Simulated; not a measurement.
Results of a calculation; reference values are marked as such.
Species: neutral iodine. Configuration: [Kr] 4d10 5s2 5p4 5d1 (not the ground configuration). Level of theory: scalar-relativistic Kohn-Sham, PBE, spin-polarised, spherical densities, finite nucleus; open shells are filled with parallel spins first (spin-orbit coupling, left out, can overturn this in heavy ions); Fermi nuclear charge, rms radius 4.75 fm (a radial shooting solver on a logarithmic mesh with Libxc functionals).

Unscreened Slater integrals over Kohn-Sham orbitals (hartree). They are taken over the spin-up orbitals. Empty in this configuration: 6s.

F0(5d,5d): 0.14309
F2(5d,5d): 0.064765
F4(5d,5d): 0.040098
F0(5d,5p): 0.19608
F2(5d,5p): 0.064580
G1(5d,5p): 0.061126
G3(5d,5p): 0.036735
F0(5d,5s): 0.20029
G2(5d,5s): 0.030331
F0(5d,4d): 0.20721
F2(5d,4d): 0.020427
F4(5d,4d): 0.0068389
G0(5d,4d): 0.0037787
G2(5d,4d): 0.0043389
G4(5d,4d): 0.0034686
F0(5d,6s): 0.14481
G2(5d,6s): 0.062088
F0(5p,5p): 0.38414
F2(5p,5p): 0.20570
F0(5p,5s): 0.41820
G1(5p,5s): 0.27408
F0(5p,4d): 0.48459
F2(5p,4d): 0.12890
G1(5p,4d): 0.039599
G3(5p,4d): 0.036489
F0(5p,6s): 0.18807
G1(5p,6s): 0.014479
F0(5s,5s): 0.46574
F0(5s,4d): 0.57157
G2(5s,4d): 0.068909
F0(5s,6s): 0.19130
G0(5s,6s): 0.0070643
F0(4d,4d): 0.97996
F2(4d,4d): 0.49568
F4(4d,4d): 0.32877
F0(4d,6s): 0.19908
G2(4d,6s): 0.0046352
F0(6s,6s): 0.14867

Derived for the open shells (J is the average intra-shell exchange parameter used in DFT+U). 5p: J = F2/5 = 0.04114 hartree. 5d: Racah B = F2/49 - 5 F4/441 = 0.0008671 hartree, C = 35 F4/441 = 0.003182 hartree, C/B = 3.67, F4/F2 = 0.619, J = (F2 + F4)/14 = 0.007490 hartree.

The calculation behind this took 0.23 s on one thread (processor not recorded).
